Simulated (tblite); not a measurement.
Record of a relaxation.

Species: C₄H₁₅NOSi₂.
Numbering: `[CH3:1][CH2:2][NH:3][SiH2:4][C@@H:5]([CH3:6])[O:7][SiH3:8]` (hydrogens: H9, H10, H11 on C1; H12, H13 on C2; H14 on N3; H15, H16 on Si4; H17 on C5; H18, H19, H20 on C6; H21, H22, H23 on Si8)

Computed with GFN2-xTB (tblite), gas phase: L-BFGS steps from a force-field or distance-geometry start until the largest atomic force falls under 0.01 eV/Å. 7 of its 242 geometries are shown.

Step 0: E = -727.1534 eV, largest atomic force 1.601 eV/Å
```
atom  x, y, z in Å  |  force x, y, z in eV/Å
C1      3.282   -1.295   -0.412   -0.128  -0.240   0.012
C2      2.633    0.091   -0.310    0.250  -0.595   0.680
N3      1.204   -0.046   -0.117   -0.385  -0.197  -0.299
Si4     0.131    1.287    0.088    0.045   0.145   0.260
C5     -1.625    0.683    0.642   -0.379   0.559  -0.483
C6     -2.589    1.868    0.819    0.154   0.157   0.348
O7     -2.290   -0.224   -0.271    0.784  -1.058   0.911
Si8    -2.171   -1.868   -0.030   -0.338   0.607  -0.191
H9      4.362   -1.201   -0.534   -0.141   0.008   0.006
H10     3.083   -1.889    0.493    0.029   0.298  -0.354
H11     2.879   -1.843   -1.276    0.133   0.180   0.274
H12     3.081    0.610    0.553   -0.375  -0.020  -0.207
H13     2.858    0.661   -1.197    0.166   0.332  -0.470
H14     0.826   -0.627   -0.870    0.268  -0.153   0.387
H15     0.714    2.167    1.137   -0.240  -0.268  -0.216
H16     0.072    1.992   -1.188   -0.250   0.351  -0.131
H17    -1.497    0.221    1.625   -0.132  -0.223  -0.038
H18    -3.559    1.509    1.181    0.189   0.017  -0.037
H19    -2.199    2.602    1.547   -0.087  -0.427  -0.348
H20    -2.765    2.383   -0.123    0.121  -0.098  -0.007
H21    -0.894   -2.344   -0.591   -0.093   0.016   0.117
H22    -3.295   -2.541   -0.740    0.357   0.519   0.210
H23    -2.245   -2.167    1.428    0.053   0.093  -0.424
```

Step 40: E = -727.4935 eV, largest atomic force 0.113 eV/Å
```
atom  x, y, z in Å  |  force x, y, z in eV/Å
C1      3.232   -1.284   -0.385    0.002   0.001  -0.006
C2      2.578    0.091   -0.392   -0.012  -0.036   0.012
N3      1.156   -0.014   -0.142   -0.025  -0.015  -0.004
Si4     0.150    1.350    0.094    0.082   0.065  -0.043
C5     -1.532    0.707    0.725    0.019  -0.015  -0.029
C6     -2.552    1.830    0.803   -0.013   0.003   0.010
O7     -2.043   -0.285   -0.148   -0.027  -0.025  -0.025
Si8    -2.114   -1.887   -0.047   -0.059  -0.015  -0.025
H9      4.314   -1.189   -0.449   -0.013   0.002   0.033
H10     2.973   -1.816    0.528    0.037   0.025  -0.029
H11     2.893   -1.869   -1.239   -0.028   0.004   0.043
H12     2.994    0.718    0.402    0.026  -0.012  -0.042
H13     2.785    0.588   -1.350   -0.006   0.012  -0.004
H14     0.752   -0.803   -0.629    0.017   0.007   0.019
H15     0.766    2.177    1.141   -0.012  -0.043  -0.030
H16    -0.078    2.174   -1.109   -0.009   0.010   0.045
H17    -1.418    0.268    1.722   -0.005  -0.017   0.041
H18    -3.506    1.452    1.165   -0.035   0.006   0.014
H19    -2.200    2.610    1.473    0.009  -0.003   0.010
H20    -2.706    2.258   -0.184   -0.017   0.013  -0.003
H21    -0.880   -2.513   -0.545    0.016  -0.006  -0.006
H22    -3.255   -2.175   -0.910    0.061   0.012   0.010
H23    -2.315   -2.360    1.326   -0.006   0.027   0.009
```

Step 80: E = -727.5293 eV, largest atomic force 0.068 eV/Å
```
atom  x, y, z in Å  |  force x, y, z in eV/Å
C1      3.225   -1.249   -0.255    0.001   0.022  -0.010
C2      2.516    0.050   -0.618    0.016   0.023  -0.049
N3      1.140    0.019   -0.179    0.045   0.044   0.009
Si4     0.199    1.402    0.165   -0.025   0.017  -0.005
C5     -1.478    0.688    0.730   -0.006  -0.021  -0.007
C6     -2.542    1.759    0.900   -0.007  -0.007  -0.005
O7     -1.936   -0.240   -0.242    0.006  -0.020  -0.003
Si8    -2.111   -1.837   -0.156    0.020  -0.004   0.041
H9      4.270   -1.215   -0.549    0.009   0.031  -0.009
H10     3.167   -1.414    0.818   -0.004  -0.015   0.022
H11     2.751   -2.087   -0.763   -0.007  -0.014   0.015
H12     3.002    0.902   -0.134   -0.039  -0.055   0.004
H13     2.575    0.210   -1.704    0.051  -0.001  -0.013
H14     0.660   -0.794   -0.537    0.008   0.005   0.007
H15     0.815    2.121    1.287    0.036  -0.011  -0.009
H16    -0.023    2.348   -0.944   -0.002  -0.028   0.006
H17    -1.356    0.165    1.687   -0.014   0.010   0.000
H18    -3.463    1.319    1.279   -0.016   0.037   0.022
H19    -2.193    2.523    1.588   -0.022  -0.014   0.030
H20    -2.756    2.222   -0.059    0.015   0.009  -0.014
H21    -0.823   -2.550   -0.233    0.000   0.008   0.001
H22    -2.917   -2.074   -1.341   -0.025  -0.004   0.000
H23    -2.728   -2.244    1.110   -0.038  -0.011  -0.033
```

Step 120: E = -727.5457 eV, largest atomic force 0.038 eV/Å
```
atom  x, y, z in Å  |  force x, y, z in eV/Å
C1      3.295   -1.157   -0.196    0.008   0.001   0.002
C2      2.521    0.044   -0.729    0.003   0.009   0.005
N3      1.147    0.000   -0.290   -0.004   0.007  -0.009
Si4     0.206    1.357    0.141   -0.008   0.004  -0.006
C5     -1.459    0.641    0.745    0.010   0.002  -0.008
C6     -2.492    1.733    0.977    0.006  -0.017  -0.001
O7     -1.934   -0.252   -0.253   -0.001   0.010   0.012
Si8    -2.237   -1.831   -0.165   -0.020   0.027   0.017
H9      4.336   -1.105   -0.501    0.015   0.004  -0.007
H10     3.245   -1.171    0.889    0.005  -0.020   0.008
H11     2.866   -2.081   -0.577   -0.001   0.002   0.005
H12     2.958    0.969   -0.348   -0.006  -0.007  -0.009
H13     2.589    0.069   -1.826   -0.011   0.001   0.015
H14     0.673   -0.831   -0.612    0.005  -0.001   0.002
H15     0.867    2.050    1.254    0.017   0.001  -0.011
H16    -0.062    2.321   -0.943    0.003  -0.014   0.018
H17    -1.329    0.089    1.683    0.007   0.005  -0.017
H18    -3.447    1.304    1.278    0.004  -0.006  -0.006
H19    -2.141    2.402    1.758   -0.010  -0.006  -0.009
H20    -2.643    2.306    0.066   -0.021  -0.021   0.004
H21    -1.021   -2.612    0.114    0.000   0.009  -0.002
H22    -2.743   -2.064   -1.509    0.002   0.010   0.010
H23    -3.198   -2.155    0.895   -0.003  -0.001  -0.013
```

Step 161: E = -727.5587 eV, largest atomic force 0.125 eV/Å
```
atom  x, y, z in Å  |  force x, y, z in eV/Å
C1      3.446   -1.036   -0.171    0.011   0.011  -0.010
C2      2.603    0.089   -0.761    0.019   0.015  -0.009
N3      1.237    0.004   -0.305    0.015  -0.007  -0.013
Si4     0.240    1.341    0.061    0.000  -0.022  -0.035
C5     -1.347    0.542    0.754   -0.022   0.018   0.002
C6     -2.429    1.556    1.079   -0.026   0.015  -0.021
O7     -1.799   -0.334   -0.269   -0.042  -0.116   0.020
Si8    -2.582   -1.744   -0.176    0.043   0.015   0.002
H9      4.480   -0.941   -0.491    0.014  -0.014  -0.022
H10     3.412   -0.994    0.914   -0.022  -0.012   0.017
H11     3.065   -2.002   -0.496    0.014   0.002   0.012
H12     2.992    1.057   -0.440    0.012  -0.002  -0.006
H13     2.664    0.054   -1.859   -0.033  -0.003   0.023
H14     0.798   -0.867   -0.567    0.010   0.023  -0.001
H15     0.916    2.148    1.083   -0.006   0.001   0.018
H16    -0.132    2.211   -1.070    0.004  -0.015   0.015
H17    -1.135   -0.045    1.656   -0.006   0.005  -0.016
H18    -3.317    1.066    1.477    0.023   0.013   0.001
H19    -2.059    2.276    1.806   -0.008  -0.040   0.015
H20    -2.710    2.091    0.175   -0.011   0.002   0.002
H21    -1.803   -2.729    0.601   -0.074   0.086  -0.037
H22    -2.632   -2.084   -1.595   -0.011   0.032   0.084
H23    -3.912   -1.632    0.445    0.095  -0.009  -0.042
```

Step 201: E = -727.5671 eV, largest atomic force 0.024 eV/Å
```
atom  x, y, z in Å  |  force x, y, z in eV/Å
C1      3.558   -0.978   -0.196   -0.002   0.001   0.006
C2      2.674    0.135   -0.749   -0.010   0.005  -0.006
N3      1.315   -0.002   -0.278   -0.008  -0.008   0.004
Si4     0.243    1.294    0.017    0.003   0.012  -0.021
C5     -1.309    0.469    0.757    0.002   0.001   0.002
C6     -2.405    1.460    1.103    0.000   0.003  -0.003
O7     -1.747   -0.438   -0.243   -0.006  -0.003  -0.001
Si8    -2.778   -1.676   -0.155    0.000  -0.008   0.005
H9      4.587   -0.837   -0.513    0.010   0.006  -0.008
H10     3.520   -0.977    0.890   -0.001   0.008   0.013
H11     3.215   -1.947   -0.552   -0.010  -0.005  -0.008
H12     3.038    1.107   -0.412   -0.002  -0.003   0.007
H13     2.719    0.127   -1.846   -0.007  -0.001  -0.014
H14     0.912   -0.891   -0.539    0.017  -0.006   0.004
H15     0.879    2.190    0.990    0.004  -0.001   0.012
H16    -0.185    2.078   -1.155    0.014   0.002   0.003
H17    -1.064   -0.105    1.659   -0.001  -0.007   0.009
H18    -3.281    0.945    1.496    0.006   0.011   0.001
H19    -2.042    2.164    1.847   -0.003  -0.007  -0.004
H20    -2.700    2.010    0.213   -0.008   0.000   0.004
H21    -2.337   -2.656    0.846   -0.007   0.006  -0.001
H22    -2.668   -2.173   -1.519    0.002   0.003   0.004
H23    -4.146   -1.273    0.193    0.006  -0.005  -0.010
```

Step 241: E = -727.5710 eV, largest atomic force 0.009 eV/Å
```
atom  x, y, z in Å  |  force x, y, z in eV/Å
C1      3.642   -0.905   -0.239   -0.002  -0.002  -0.003
C2      2.672    0.136   -0.787   -0.001   0.002  -0.002
N3      1.353   -0.035   -0.226   -0.001   0.003  -0.002
Si4     0.262    1.246    0.069   -0.004  -0.002  -0.001
C5     -1.287    0.410    0.805   -0.002   0.004   0.004
C6     -2.396    1.398    1.117    0.000   0.002   0.001
O7     -1.694   -0.531   -0.174    0.005   0.002   0.002
Si8    -2.886   -1.617   -0.179    0.003  -0.008  -0.003
H9      4.636   -0.748   -0.648    0.007   0.002   0.001
H10     3.690   -0.835    0.844   -0.004   0.003   0.001
H11     3.312   -1.907   -0.506   -0.004  -0.008  -0.001
H12     3.012    1.139   -0.523   -0.002  -0.001   0.001
H13     2.648    0.071   -1.884    0.004  -0.002   0.001
H14     0.972   -0.949   -0.424    0.000   0.003  -0.002
H15     0.880    2.152    1.045   -0.001  -0.001   0.000
H16    -0.161    2.025   -1.108    0.000   0.001   0.001
H17    -1.048   -0.141    1.724    0.003   0.000  -0.001
H18    -3.263    0.888    1.536    0.002   0.001  -0.001
H19    -2.040    2.135    1.831    0.002   0.000   0.000
H20    -2.703    1.910    0.208   -0.003   0.000   0.002
H21    -2.811   -2.503    0.990    0.000   0.000   0.003
H22    -2.574   -2.301   -1.426    0.001  -0.002  -0.001
H23    -4.221   -1.010   -0.193   -0.002   0.004  -0.002
```

Question: Summarise the path.

Answer: The energy falls by 9.63 kcal/mol from step 0 to step 241; nine tenths of that is first reached at step 80. It falls at every step. The largest force goes from 1.601 to 0.009 eV/Å. Among the bonds O7–Si8 changes most, from 1.666 to 1.613 Å; the atoms move by 1.027 Å rms after alignment.

The cost below is that of the whole relaxation. On an Arm Neoverse N1 with one thread, shared host, this took 3.9 s of wall time.
